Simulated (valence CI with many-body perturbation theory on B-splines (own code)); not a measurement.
Values are calculated unless marked as measured or tabulated.
**Level structure of Ts XLIV**

Method: configuration interaction combined with many-body perturbation theory (CI+MBPT): six valence electrons over a frozen Dirac-Fock core [Xe] 4f14, a basis of 7 s, 7 p, 8 d, 6 f, 4 g, 1 h functions for each j, with the one-electron correlation potential Σ1, the two-electron term Σ2, the three-electron term Σ3, Breit, model QED; selected CI, second order for the rest, scaled by the run's own slope (own B-spline code, finite nucleus).

No measured spectrum was set against this ion. As an estimate, large intervals hold to a few tenths of a per cent, small ones and those within an open d or f shell to about a per cent. Among the levels kept, up to 540 cm⁻¹ of a level comes from second order outside the variational space, and about a tenth of that is noise between levels of different J, which matters for small intervals. The list stops below the first excitations out of the core. Only levels of the ground parity were solved; by the run's estimate the other parity begins above the list, which can be wrong where configurations are misplaced. The start configuration was taken from a lighter ion of the sequence.

Levels 1 to 29 of 29, with energies above the lowest level, (5d3/2^4 5d5/2^2) J=4. "Leading %" is the weight of the configuration and term that name the level; weights of strongly mixed levels are sums over their largest components and can fall short, so below about 35 % the name and the second component can differ from the true leading terms, or belong to a minority configuration. In the jj column 3d3/2^4 stands for four electrons in 3d with j = 3/2.

```
No.  Configuration  Term  J  E (cm⁻¹)  Leading %              Leading jj      g
  1            5d⁶    ³F  4         0         42  5d3/2^4 5d5/2^2 (99 %)  1.217
  2            5d⁶    ³P  2     20902         35  5d3/2^4 5d5/2^2 (99 %)  1.229
  3            5d⁶    ³P  0     75583         59  5d3/2^4 5d5/2^2 (98 %)       
  4            5d⁶    ⁵D  3    390380         54  5d3/2^3 5d5/2^3 (99 %)  1.317
  5            5d⁶    ⁵D  4    392630         46  5d3/2^3 5d5/2^3 (99 %)  1.193
  6            5d⁶    ⁵D  1    403700         40  5d3/2^3 5d5/2^3 (99 %)  1.212
  7            5d⁶    ³G  5    417160         62  5d3/2^3 5d5/2^3 (99 %)  1.133
  8            5d⁶    ³H  6    420060         63  5d3/2^3 5d5/2^3 (99 %)  1.100
  9            5d⁶    ³F  2    434670         46  5d3/2^3 5d5/2^3 (99 %)  1.011
 10            5d⁶    ³D  3    439650         34  5d3/2^3 5d5/2^3 (99 %)  1.071
 11            5d⁶    ³P  0    458290         53  5d3/2^3 5d5/2^3 (97 %)       
 12            5d⁶    ³P  1    474880         74  5d3/2^3 5d5/2^3 (99 %)  1.293
 13            5d⁶    ¹G  4    479800         50  5d3/2^3 5d5/2^3 (99 %)  1.056
 14            5d⁶    ³F  3    481010         58  5d3/2^3 5d5/2^3 (99 %)  1.060
 15            5d⁶    ¹D  2    481120         30  5d3/2^3 5d5/2^3 (98 %)  1.124
 16            5d⁶    ⁵D  2    797080         66  5d3/2^2 5d5/2^4 (99 %)  1.423
 17            5d⁶    ⁵D  0    803440         66  5d3/2^2 5d5/2^4 (99 %)       
 18            5d⁶    ³H  4    815440         42  5d3/2^2 5d5/2^4 (99 %)  1.112
 19            5d⁶    ⁵D  3    819930         37  5d3/2^2 5d5/2^4 (98 %)  1.205
 20            5d⁶    ³H  5    829390         62  5d3/2^2 5d5/2^4 (99 %)  1.091
 21            5d⁶    ¹I  6    840980         63  5d3/2^2 5d5/2^4 (99 %)  1.057
 22            5d⁶    ³D  1    845190         51  5d3/2^2 5d5/2^4 (99 %)  0.982
 23            5d⁶    ³F  3    845510         44  5d3/2^2 5d5/2^4 (99 %)  0.999
 24            5d⁶    ¹G  4    856900         47  5d3/2^2 5d5/2^4 (99 %)  1.042
 25            5d⁶    ³F  2    858780         35  5d3/2^2 5d5/2^4 (99 %)  1.053
 26            5d⁶    ³F  2    891500         62  5d3/2^2 5d5/2^4 (99 %)  0.919
 27            5d⁶    ³F  4    904870         61  5d3/2^2 5d5/2^4 (99 %)  1.160
 28            5d⁶    ¹D  2    946460         71  5d3/2^2 5d5/2^4 (98 %)  1.037
 29            5d⁶    ¹S  0    995630         76  5d3/2^2 5d5/2^4 (98 %)
```

The ionisation energy to 5d⁵ ²D5/2 of the next ion comes out as 1668.8 eV. All 29 levels together are meant to be complete up to 1165700 cm⁻¹.

Run time: the calculation behind this took 41 min of wall time on one thread of Intel Xeon at 2.3 GHz. The host was shared with other jobs.
